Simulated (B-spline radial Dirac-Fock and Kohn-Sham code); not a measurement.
**Photoelectron lines of Fr⁵⁺ at 4000 eV**

System: Fr⁵⁺, configuration [Xe] 4f14 5d10 6s2 6p2.

These are calculated numbers from an atomic code on a B-spline grid; the model is a relativistic central-field model (Hartree-Slater potential of the initial state, Latter tail, multipole expansion of the photon field, Dirac-Fock thresholds). The asymmetry parameter β is from the dipole term alone. Kinetic energies are from the vacuum level. Open shells are spread statistically over j, without multiplet splitting.

| subshell | electrons | binding (eV) | kinetic (eV) | σ (kb) | β |
| --- | --- | --- | --- | --- | --- |
| M3 (3p3/2) | 4 | 3727.3 | 272.7 | 75.3 | 0.83 |
| M4 (3d3/2) | 4 | 3195.6 | 804.4 | 123 | 0.83 |
| M5 (3d5/2) | 6 | 3060.5 | 939.5 | ? | ? |
| N1 (4s) | 2 | 1220.1 | 2779.9 | 7.15 | 1.84 |
| N2 (4p1/2) | 2 | 1072.7 | 2927.3 | 9.08 | 1.67 |
| N3 (4p3/2) | 4 | 904.7 | 3095.3 | 20.3 | 1.67 |
| N4 (4d3/2) | 4 | 666.7 | 3333.3 | 20.7 | 1.38 |
| N5 (4d5/2) | 6 | 635.5 | 3364.5 | 28.3 | 1.36 |
| N6 (4f5/2) | 6 | 322.0 | 3678.0 | 8.34 | 1.03 |
| N7 (4f7/2) | 8 | 314.7 | 3685.3 | 10.3 | 1.01 |
| O1 (5s) | 2 | 299.4 | 3700.6 | 1.85 | 1.85 |
| O2 (5p1/2) | 2 | 243.1 | 3756.9 | 2.11 | 1.72 |
| O3 (5p3/2) | 4 | 207.3 | 3792.7 | 4.45 | 1.72 |
| O4 (5d3/2) | 4 | 122.8 | 3877.2 | 3.36 | 1.43 |
| O5 (5d5/2) | 6 | 117.8 | 3882.2 | 4.55 | 1.38 |
| P1 (6s) | 2 | 82.37 | 3917.6 | 0.395 | 1.85 |
| P2 (6p1/2) | 0.67 | 67.77 | 3932.2 | 0.135 | 1.73 |
| P3 (6p3/2) | 1.33 | 61.31 | 3938.7 | 0.287 | 1.73 |

Task: What are σ and β for M5 (3d5/2)?

Result: σ = 169 kb, the largest of all subshells and 35 % of the total, and β = 0.99.
